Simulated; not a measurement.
## Nudged elastic band run: C₂H₈BN

input.yaml

```yaml
crystal:
  periodic: [false, false, false]
  atoms:
    - { symbol: B, position_ang: [-0.115601, 1.592083, 0.021454] }
    - { symbol: "N", position_ang: [-0.008978, 0.193502, 0.005028] }
    - { symbol: C, position_ang: [-0.583269, -0.67246, 1.035542] }
    - { symbol: C, position_ang: [0.689321, -0.551081, -1.043704] }
    - { symbol: H, position_ang: [0.390637, 2.223582, -0.875087] }
    - { symbol: H, position_ang: [-0.713041, 2.118717, 0.92964] }
    - { symbol: H, position_ang: [-1.315226, -1.376848, 0.593939] }
    - { symbol: H, position_ang: [-1.090071, -0.05897, 1.793767] }
    - { symbol: H, position_ang: [0.206204, -1.273672, 1.527442] }
    - { symbol: H, position_ang: [0.000172, -1.253294, -1.55242] }
    - { symbol: H, position_ang: [1.097339, 0.149952, -1.785503] }
    - { symbol: H, position_ang: [1.519512, -1.146712, -0.616099] }
basis:
  gaussian: { orbitals: "6-31G*" }
hamiltonian:
  xc: revpbe
  dispersion: d4
neb:
  order_check: false
  images: 7
  f_tol: 0.05
  max_iterations: 59
  initial_path: idpp
  spring: 20.0
  final_atoms:
    - { symbol: B, position_ang: [0.05923348, 1.58993665, 0.14106065] }
    - { symbol: "N", position_ang: [0.01310874, 0.19339852, 0.02007867] }
    - { symbol: C, position_ang: [-0.75271155, -0.67047093, 0.91959593] }
    - { symbol: C, position_ang: [0.72539622, -0.55142222, -1.0190424] }
    - { symbol: H, position_ang: [-0.56303891, 2.11660738, 1.03249932] }
    - { symbol: H, position_ang: [0.71979982, 2.22006643, -0.65005638] }
    - { symbol: H, position_ang: [-1.51002861, -1.25066972, 0.35675431] }
    - { symbol: H, position_ang: [-1.26176884, -0.05719414, 1.6764589] }
    - { symbol: H, position_ang: [-0.08731499, -1.39407635, 1.43001747] }
    - { symbol: H, position_ang: [1.43866878, -1.26936681, -0.56877005] }
    - { symbol: H, position_ang: [0.01654475, -1.12993371, -1.64338447] }
    - { symbol: H, position_ang: [1.27911011, 0.1479239, -1.66121296] }
```

Command:

```bash
$ dft run input.yaml --threads 1 --pin off --max-ram 2048MiB --backend cpu --events-out ev --progress --plain --runs-dir out
```

Output, in part (warnings, iteration lines, the closing report on the highest movable image, with atoms numbered from 0):

```
NEB end point (image 0): max|allowed force component| = 9.647e-3 eV/Å (the criterion of neb.relax_end_points is 1.000e-2)
NEB end point (image 8): max|allowed force component| = 2.264e-3 eV/Å (the criterion of neb.relax_end_points is 1.000e-2)
NEB iter   1: max|band force component| = 2.919e0 eV/Å  barrier→ = 1.9767 eV  barrier← = 1.9767 eV  Δτ_max = 0.1979 Å  (238 SCF iters)
NEB iter   2: max|band force component| = 9.031e-1 eV/Å  barrier→ = 1.8409 eV  barrier← = 1.8409 eV  Δτ_max = 0.1994 Å  (195 SCF iters)
NEB iter   3: max|band force component| = 9.077e-1 eV/Å  barrier→ = 1.8736 eV  barrier← = 1.8736 eV  Δτ_max = 0.1000 Å  (195 SCF iters)
NEB iter   4: max|band force component| = 3.565e-1 eV/Å  barrier→ = 1.8059 eV  barrier← = 1.8059 eV  CI = image 4  Δτ_max = 0.0368 Å  (204 SCF iters)
NEB iter   5: max|band force component| = 1.154e-1 eV/Å  barrier→ = 1.8041 eV  barrier← = 1.8041 eV  CI = image 4  Δτ_max = 0.0199 Å  (207 SCF iters)
NEB iter   6: max|band force component| = 5.493e-2 eV/Å  barrier→ = 1.8029 eV  barrier← = 1.8029 eV  CI = image 4  Δτ_max = 0.0164 Å  (213 SCF iters)
NEB iter   7: max|band force component| = 5.483e-2 eV/Å  barrier→ = 1.8023 eV  barrier← = 1.8023 eV  CI = image 4  Δτ_max = 0.0176 Å  (212 SCF iters)
NEB iter   8: max|band force component| = 4.854e-2 eV/Å  barrier→ = 1.8015 eV  barrier← = 1.8015 eV  CI = image 4  Δτ_max = 0.0307 Å  (211 SCF iters)
NEB iter   9: max|band force component| = 9.534e-2 eV/Å  barrier→ = 1.7983 eV  barrier← = 1.7983 eV  CI = image 4  Δτ_max = 0.0155 Å  (28 SCF iters)
NEB iter  10: max|band force component| = 1.269e-1 eV/Å  barrier→ = 1.7953 eV  barrier← = 1.7953 eV  CI = image 4  Δτ_max = 0.0155 Å  (211 SCF iters)
NEB iter  11: max|band force component| = 1.628e-1 eV/Å  barrier→ = 1.7915 eV  barrier← = 1.7915 eV  CI = image 4  Δτ_max = 0.0310 Å  (211 SCF iters)
NEB iter  12: max|band force component| = 2.316e-1 eV/Å  barrier→ = 1.7817 eV  barrier← = 1.7817 eV  CI = image 4  Δτ_max = 0.0309 Å  (203 SCF iters)
NEB iter  13: max|band force component| = 2.932e-1 eV/Å  barrier→ = 1.7690 eV  barrier← = 1.7690 eV  CI = image 4  Δτ_max = 0.0621 Å  (204 SCF iters)
NEB iter  14: max|band force component| = 3.811e-1 eV/Å  barrier→ = 1.7369 eV  barrier← = 1.7369 eV  CI = image 4  Δτ_max = 0.0620 Å  (200 SCF iters)
NEB iter  15: max|band force component| = 4.224e-1 eV/Å  barrier→ = 1.7009 eV  barrier← = 1.7009 eV  CI = image 4  Δτ_max = 0.1243 Å  (202 SCF iters)
NEB iter  16: max|band force component| = 3.875e-1 eV/Å  barrier→ = 1.6288 eV  barrier← = 1.6288 eV  CI = image 4  Δτ_max = 0.1990 Å  (196 SCF iters)
NEB iter  17: max|band force component| = 3.924e-1 eV/Å  barrier→ = 1.5506 eV  barrier← = 1.5506 eV  CI = image 4  Δτ_max = 0.1985 Å  (195 SCF iters)
NEB iter  18: max|band force component| = 3.278e-1 eV/Å  barrier→ = 1.5310 eV  barrier← = 1.5310 eV  CI = image 4  Δτ_max = 0.1985 Å  (195 SCF iters)
NEB iter  19: max|band force component| = 3.005e-1 eV/Å  barrier→ = 1.5229 eV  barrier← = 1.5229 eV  CI = image 4  Δτ_max = 0.1981 Å  (201 SCF iters)
NEB iter  20: max|band force component| = 2.068e-1 eV/Å  barrier→ = 1.5203 eV  barrier← = 1.5203 eV  CI = image 4  Δτ_max = 0.1969 Å  (199 SCF iters)
NEB iter  21: max|band force component| = 2.983e-1 eV/Å  barrier→ = 1.5211 eV  barrier← = 1.5211 eV  CI = image 4  Δτ_max = 0.0998 Å  (205 SCF iters)
NEB iter  22: max|band force component| = 2.810e-1 eV/Å  barrier→ = 1.5201 eV  barrier← = 1.5201 eV  CI = image 4  Δτ_max = 0.1003 Å  (208 SCF iters)
NEB iter  23: max|band force component| = 1.792e-1 eV/Å  barrier→ = 1.5200 eV  barrier← = 1.5200 eV  CI = image 4  Δτ_max = 0.1993 Å  (207 SCF iters)
NEB iter  24: max|band force component| = 1.271e-1 eV/Å  barrier→ = 1.5200 eV  barrier← = 1.5200 eV  CI = image 4  Δτ_max = 0.1004 Å  (208 SCF iters)
NEB iter  25: max|band force component| = 6.477e-2 eV/Å  barrier→ = 1.5200 eV  barrier← = 1.5200 eV  CI = image 4  Δτ_max = 0.0177 Å  (212 SCF iters)
NEB iter  26: max|band force component| = 2.111e-2 eV/Å  barrier→ = 1.5200 eV  barrier← = 1.5200 eV  CI = image 4  Δτ_max = 0.0000 Å  (544 SCF iters)
Total energy: -4369.10676132 eV, -160.5617119915 hartree
Atom 0 at     0.256018     1.434846     0.364664 Å, force     0.000037     0.001344    -0.000773 eV/Å
Atom 1 at     0.260029    -0.033511     0.488984 Å, force    -0.000341    -0.001544     0.000650 eV/Å
Atom 2 at    -1.127924    -0.530418     0.484893 Å, force     0.000698     0.000305     0.000333 eV/Å
Atom 3 at     1.011363    -0.620173    -0.635544 Å, force    -0.000569     0.000358     0.000643 eV/Å
Atom 4 at    -0.238190     1.962689    -0.620266 Å, force    -0.000429     0.000359    -0.000512 eV/Å
Atom 5 at     0.738647     2.131259     1.230409 Å, force     0.000399    -0.000525     0.000441 eV/Å
Atom 6 at    -1.685381    -0.300763    -0.454474 Å, force    -0.000305     0.000067    -0.000354 eV/Å
Atom 7 at    -1.688356    -0.099499     1.333724 Å, force    -0.000041    -0.000156     0.000007 eV/Å
Atom 8 at    -1.116309    -1.628508     0.617390 Å, force    -0.000057    -0.000037    -0.000129 eV/Å
Atom 9 at     1.039774    -1.719156    -0.513522 Å, force     0.000359    -0.000165    -0.000014 eV/Å
Atom 10 at     0.572489    -0.394156    -1.636682 Å, force     0.000025    -0.000045    -0.000123 eV/Å
Atom 11 at     2.054838    -0.257811    -0.625577 Å, force     0.000223     0.000038    -0.000170 eV/Å
Dipole moment:    -0.074691    -0.141146    -0.131192 e Å
```

It converged. The band force fell under the threshold earlier too, but the program's further tests of the path sent the band on. The profile has 2 maxima (images 2, 4) with wells between them (image 3): this band takes more than one step, which may be the mechanism or a detour left from its start path. Neighbouring images differ by up to 1.4 eV, so the band resolves the path poorly. Another band between the same ends (7 images) ends at a top of the same energy, where a vibrational analysis finds 1 clearly imaginary mode.

Final band (atoms are numbered from 1 in the order of the input):

```tsv
image	path coordinate (Å)	energy (kcal/mol)	dihedral H6–B1–N2–C4 (°)
0	0.00	0.0	180
1	1.91	3.1	178
2	3.81	3.7	176
3	5.72	3.3	-174
4	7.63	35.1	-120
5	8.36	27.4	-84
6	9.10	11.6	-46
7	9.83	1.8	-13
8	10.57	0.0	0
```

Time of the run: 6.4 min on 1 thread of Arm Neoverse V2 (shared host), peak memory 0.15 GiB.
